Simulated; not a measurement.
The numbers below are computed, except where a source is named.
Es89+, 10 electrons, occupied as [Ne]. Level of theory: scalar-relativistic Kohn-Sham, r2SCAN, spin-polarised, spherical densities, finite nucleus; meta-GGA in the generalised Kohn-Sham scheme; Fermi nuclear charge, rms radius 5.85 fm (estimated from 0.836 A^(1/3) + 0.57 fm) (a radial shooting solver on a logarithmic mesh with Libxc functionals).

Unscreened Slater integrals over Kohn-Sham orbitals (eV). They are taken over the spin-up orbitals.

integral,value
"F0(2p,2p)",518.38
"F2(2p,2p)",243.02
"F0(2p,2s)",499.10
"G1(2p,2s)",292.59
"F0(2p,1s)",712.44
"G1(2p,1s)",132.33
"F0(2s,2s)",489.14
"F0(2s,1s)",704.52
"G0(2s,1s)",78.711
"F0(1s,1s)",2159.0

The run behind this took 0.1 s on one thread (processor not recorded).
